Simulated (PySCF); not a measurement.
Structure problem from calculated spectra and properties.

Formula: C5H12O4.

| Property | Result |
| --- | --- |
| 13C NMR | chemical shifts (computed TMS as zero) by class: 120.3 (1 C), 50.3 (4 C) ppm [GIAO B97-2/pcSseg-1] |
| UV, first state | lowest singlet excitation: 8.03 eV (154 nm, f = 0.009 summed over 2 states within 0.01 eV) [TDDFT CAM-B3LYP/def2-SVPD] |
| Valence photoelectron | vertical ionisation energy: 10.22 eV [ΔSCF CAM-B3LYP/def2-SVPD] |
| XPS | C1s 292.0 (×4), C1s 296.0, O1s 538.5 (×4) eV [ΔSCF SCAN, pcX-2 on the ionised atom, pcseg-1 elsewhere, spin-free X2C] |
| Polarisability | 79.7 au [CAM-B3LYP/def2-SVPD] |
| Dipole | 0.00 D by symmetry (numerical residue 0.02 D) [CAM-B3LYP/def2-SVPD] |
| Rotational structure | rotational constants A, B, C: 1.703, 1.482, 1.479 GHz [PBE0-D3(BJ)/def2-SVP] |
| 1H NMR | chemical shifts (computed TMS as zero) by class: 3.23 (12 H) ppm [GIAO B97-2/pcSseg-1] |

Electronic properties: PySCF, gas phase, density fitting. Levels stand in brackets. Geometry: PBE0-D3(BJ)/def2-SVP, one conformer, isolated molecule. NMR classes are plain means over equivalent atoms (diastereotopic ones count apart unless rotation or inversion swaps them), as if these changed places fast.

Question: What is the compound? Reason from the data.

Answer: Numbering: `[CH3:1][O:2][C:3]([O:4][CH3:5])([O:6][CH3:7])[O:8][CH3:9]`. Its formula, C5H12O4, gives 0 degrees of unsaturation, so no ring and no π bond. 5 carbons fall into 2 classes; from least to most shielded: sp3 carbon bearing three or more oxygens [C3] (120.3 ppm), methoxy carbon [C1/C5/C7/C9] (50.3 ppm, 4 C). All hydrogens form one class (3.23 ppm): methyl hydrogen. The core levels belong to: C1s 292.0 eV, methoxy carbon [C1/C5/C7/C9]; C1s 296.0 eV, sp3 carbon bearing three or more oxygens [C3]; O1s 538.5 eV, ether oxygen [O2/O4/O6/O8]. The vanishing dipole is forced by symmetry. The optimised geometry has point group S4 and is a prolate symmetric top (the spread among constants that symmetry makes equal is optimisation noise). Structure: tetramethoxymethane, `COC(OC)(OC)OC`. The assignments are read from this structure; whether some other isomer fits the data as well wasn't checked.

Shape of the structure used: `[CH3:1][O:2][C:3]([O:4][CH3:5])([O:6][CH3:7])[O:8][CH3:9]`: C1–O2–C3–O4 -54°, O2–C3–O4–C5 175°, O2–C3–O6–C7 65°, O2–C3–O8–C9 53°.

Run times: 4 timed runs behind this (inputs of 21 atoms) took 33 s to 6.3 min of wall time each, on one thread (processor not recorded). Among them: B97-2/pcSseg-1 NMR shielding, 33 s; PBE0-D3(BJ)/def2-SVP geometry optimisation, 2.5 min; TDDFT CAM-B3LYP/def2-SVPD, 6.3 min. Each time covers all that its run computed.
